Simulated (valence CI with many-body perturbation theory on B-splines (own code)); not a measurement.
E1 line list for Cm LXVI

Calculated by valence CI with perturbative core correlation (CI+MBPT): three valence electrons over a frozen Dirac-Fock core [Ar] 3d10, a basis of 11 s, 11 p, 10 d, 8 f, 5 g, 2 h functions for each j, with the one-electron correlation potential Σ1 (screened to all orders), the two-electron term Σ2, the three-electron term Σ3, Breit, model QED; selected single and double excitations, second order for the rest, scaled by the run's own slope (own B-spline code, finite nucleus).

No measured spectrum was set against this ion. As an estimate, large intervals hold to a few tenths of a per cent, small ones and those within an open d or f shell to about a per cent.

Lines 201 to 250 of 554 in falling wavelength, among levels below 1855.3 eV, chosen from the strongest by gf and those to the six lowest levels. Wavelengths and rates use the calculated energies. Electric multipoles are in the length gauge, E1 and E2 with the static RPA response of the core. Weak lines are less certain than strong ones. Lines between different terms over intervals too small for the method are left out, as are lines whose strength nearly cancels. The highest levels of a list are the least certain.

Levels are named by their leading jj configuration (3d3/2^4 stands for four electrons in 3d with j = 3/2), which in mixed levels can hold well under half, so a name can repeat and another be missing. Letters in brackets count levels of one name in rising energy.

| λ vac (Å) | Upper | Lower | A (s⁻¹) | S (a.u.) with core polarisation | S without |
| --- | --- | --- | --- | --- | --- |
| 38.20 | (4s 4p3/2 4d5/2) J=5/2 [b] | (4s 4p3/2^2) J=3/2 | 1.78e+12 | 2.93e-01 | 3.06e-01 |
| 38.17 | (4p1/2 4p3/2 4f5/2) J=1/2 | (4p1/2 4p3/2 4d3/2) J=1/2 [b] | 5.28e+11 | 2.90e-02 | 3.03e-02 |
| 38.15 | (4s 4d5/2 4f7/2) J=9/2 | (4s 4p3/2 4f7/2) J=9/2 [a] | 1.43e+11 | 3.93e-02 | 4.10e-02 |
| 38.13 | (4p1/2 4p3/2 4d5/2) J=5/2 [b] | (4p1/2 4p3/2^2) J=3/2 | 1.66e+12 | 2.73e-01 | 2.85e-01 |
| 38.13 | (4s 4p1/2 4f5/2) J=3/2 | (4s 4p1/2 4d3/2) J=1/2 | 5.45e+11 | 5.97e-02 | 6.22e-02 |
| 38.11 | (4s 4p3/2 4d5/2) J=7/2 [a] | (4s 4p3/2^2) J=5/2 | 9.59e+11 | 2.10e-01 | 2.19e-01 |
| 38.08 | (4p1/2 4d5/2^2) J=5/2 | (4p1/2 4p3/2 4d5/2) J=5/2 [a] | 5.98e+11 | 9.78e-02 | 1.02e-01 |
| 38.07 | (4p1/2 4d5/2^2) J=3/2 | (4p1/2 4p3/2 4d5/2) J=3/2 [a] | 8.72e+11 | 9.49e-02 | 9.91e-02 |
| 38.06 | (4s^2 4f5/2) J=5/2 | (4s^2 4d3/2) J=3/2 | 5.69e+11 | 9.30e-02 | 9.69e-02 |
| 38.05 | (4s 4p3/2 4f5/2) J=3/2 [b] | (4s 4p3/2 4d3/2) J=1/2 [b] | 6.43e+11 | 6.99e-02 | 7.29e-02 |
| 38.03 | (4s 4d5/2 4f5/2) J=3/2 [b] | (4s 4d3/2 4d5/2) J=3/2 [b] | 5.86e+11 | 6.36e-02 | 6.63e-02 |
| 38.00 | (4s 4d3/2 4f5/2) J=3/2 [a] | (4s 4d3/2^2) J=3/2 | 3.91e+11 | 4.24e-02 | 4.42e-02 |
| 37.92 | (4s 4p3/2 4f5/2) J=5/2 [b] | (4s 4p3/2 4d3/2) J=3/2 [b] | 8.01e+11 | 1.29e-01 | 1.35e-01 |
| 37.91 | (4s 4d3/2 4f5/2) J=5/2 [b] | (4s 4d3/2^2) J=5/2 | 2.89e+11 | 4.66e-02 | 4.86e-02 |
| 37.89 | (4s 4d5/2 4f5/2) J=7/2 [b] | (4s 4p3/2 4f5/2) J=7/2 [a] | 3.13e+11 | 6.72e-02 | 7.02e-02 |
| 37.89 | (4s 4d5/2 4f5/2) J=9/2 [b] | (4s 4p3/2 4f7/2) J=9/2 [a] | 1.30e+11 | 3.48e-02 | 3.64e-02 |
| 37.86 | (4s 4d3/2 4d5/2) J=7/2 [b] | (4s 4p3/2 4d3/2) J=5/2 [a] | 1.93e+11 | 4.14e-02 | 4.32e-02 |
| 37.85 | (4s 4d5/2 4f5/2) J=1/2 [a] | (4s 4p3/2 4f5/2) J=3/2 [a] | 6.67e+11 | 3.57e-02 | 3.73e-02 |
| 37.82 | (4s 4d3/2 4f5/2) J=3/2 [b] | (4s 4d3/2^2) J=1/2 | 5.94e+11 | 6.34e-02 | 6.61e-02 |
| 37.80 | (4s 4d5/2 4f5/2) J=5/2 [b] | (4s 4d3/2 4d5/2) J=5/2 [b] | 4.34e+11 | 6.94e-02 | 7.24e-02 |
| 37.75 | (4p1/2 4d5/2^2) J=9/2 | (4p1/2 4p3/2 4d5/2) J=9/2 | 3.27e+11 | 8.69e-02 | 9.07e-02 |
| 37.75 | (4p1/2 4p3/2 4f7/2) J=7/2 [a] | (4p1/2 4p3/2 4d3/2) J=5/2 [b] | 1.00e+12 | 2.13e-01 | 2.22e-01 |
| 37.74 | (4s 4d3/2 4f5/2) J=5/2 [a] | (4s 4d3/2^2) J=3/2 | 3.12e+11 | 4.97e-02 | 5.18e-02 |
| 37.67 | (4s 4p1/2 4d5/2) J=5/2 [b] | (4s 4p1/2 4p3/2) J=5/2 | 1.97e+11 | 3.12e-02 | 3.26e-02 |
| 37.66 | (4s 4d3/2 4f5/2) J=7/2 [b] | (4s 4d3/2^2) J=5/2 | 5.90e+11 | 1.24e-01 | 1.30e-01 |
| 37.61 | (4s 4d5/2 4f5/2) J=9/2 [a] | (4s 4d3/2 4d5/2) J=9/2 | 4.05e+11 | 1.06e-01 | 1.11e-01 |
| 37.60 | (4s 4d3/2 4f5/2) J=1/2 | (4s 4d3/2^2) J=1/2 | 8.68e+11 | 4.55e-02 | 4.75e-02 |
| 37.56 | (4s 4p3/2 4f5/2) J=3/2 [a] | (4s 4p3/2 4d3/2) J=1/2 [a] | 5.43e+11 | 5.68e-02 | 5.93e-02 |
| 37.48 | (4s 4d5/2^2) J=5/2 | (4s 4p3/2 4d5/2) J=5/2 [a] | 1.07e+12 | 1.67e-01 | 1.74e-01 |
| 37.46 | (4s 4d5/2^2) J=3/2 | (4s 4p3/2 4d5/2) J=3/2 [a] | 6.30e+11 | 6.53e-02 | 6.82e-02 |
| 37.45 | (4s 4p3/2 4f5/2) J=5/2 [a] | (4s 4p3/2 4d3/2) J=3/2 [a] | 9.28e+11 | 1.44e-01 | 1.51e-01 |
| 37.41 | (4s 4d5/2 4f5/2) J=7/2 [b] | (4s 4d3/2 4d5/2) J=7/2 [b] | 1.63e+11 | 3.37e-02 | 3.52e-02 |
| 37.41 | (4s 4p1/2 4d5/2) J=3/2 | (4s 4p1/2 4p3/2) J=5/2 | 2.99e+10 | 3.09e-03 | 3.24e-03 |
| 37.38 | (4s 4p3/2 4f5/2) J=7/2 [a] | (4s 4p3/2 4d3/2) J=5/2 [a] | 1.09e+12 | 2.24e-01 | 2.34e-01 |
| 37.35 | (4s 4d5/2 4f5/2) J=3/2 [a] | (4s 4d3/2 4d5/2) J=3/2 [a] | 8.97e+11 | 9.22e-02 | 9.62e-02 |
| 37.31 | (4s 4d3/2 4f5/2) J=7/2 [b] | (4p1/2 4p3/2 4d5/2) J=5/2 [a] | 3.81e+11 | 7.82e-02 | 8.15e-02 |
| 37.27 | (4p1/2 4d5/2^2) J=7/2 | (4p1/2 4p3/2 4d5/2) J=7/2 [a] | 3.31e+11 | 6.77e-02 | 7.07e-02 |
| 37.27 | (4s 4p3/2 4f5/2) J=7/2 [b] | (4s 4p3/2 4d3/2) J=5/2 [b] | 1.34e+12 | 2.73e-01 | 2.85e-01 |
| 37.18 | (4s 4p3/2 4f5/2) J=1/2 | (4s 4p3/2 4d3/2) J=1/2 [a] | 6.29e+11 | 3.19e-02 | 3.33e-02 |
| 37.13 | (4s 4d5/2 4f5/2) J=5/2 [a] | (4s 4d3/2 4d5/2) J=5/2 [a] | 8.45e+11 | 1.28e-01 | 1.34e-01 |
| 37.02 | (4s 4d3/2 4d5/2) J=5/2 [b] | (4s 4p3/2 4d3/2) J=5/2 [a] | 3.02e+11 | 4.54e-02 | 4.75e-02 |
| 36.96 | (4s 4d5/2 4f5/2) J=7/2 [a] | (4s 4d3/2 4d5/2) J=7/2 [a] | 6.59e+11 | 1.31e-01 | 1.37e-01 |
| 36.94 | (4s 4d3/2 4d5/2) J=5/2 [b] | (4s 4p3/2 4d3/2) J=3/2 [a] | 1.93e+11 | 2.88e-02 | 3.01e-02 |
| 36.89 | (4s 4p3/2 4f7/2) J=9/2 [a] | (4s 4p3/2 4d3/2) J=7/2 | 1.34e+12 | 3.32e-01 | 3.47e-01 |
| 36.86 | (4p1/2^2 4f5/2) J=5/2 | (4p1/2^2 4d3/2) J=3/2 | 7.53e+11 | 1.12e-01 | 1.16e-01 |
| 36.82 | (4s 4p1/2 4f5/2) J=7/2 | (4s 4p1/2 4d3/2) J=5/2 | 6.57e+11 | 1.29e-01 | 1.35e-01 |
| 36.80 | (4s 4p3/2 4d5/2) J=7/2 [b] | (4s 4p3/2^2) J=5/2 | 9.15e+11 | 1.80e-01 | 1.88e-01 |
| 36.73 | (4p1/2 4p3/2 4f5/2) J=5/2 [a] | (4p1/2 4p3/2 4d3/2) J=3/2 [a] | 9.67e+11 | 1.42e-01 | 1.48e-01 |
| 36.71 | (4s 4d3/2 4f5/2) J=5/2 [b] | (4s 4d3/2^2) J=3/2 | 9.10e+11 | 1.33e-01 | 1.39e-01 |
| 36.62 | (4p1/2 4p3/2 4f5/2) J=7/2 | (4p1/2 4p3/2 4d3/2) J=5/2 [a] | 1.07e+12 | 2.07e-01 | 2.16e-01 |

The run behind this took 1.9 min (wall time) on one thread of Arm Neoverse V1. The host was shared with other jobs.
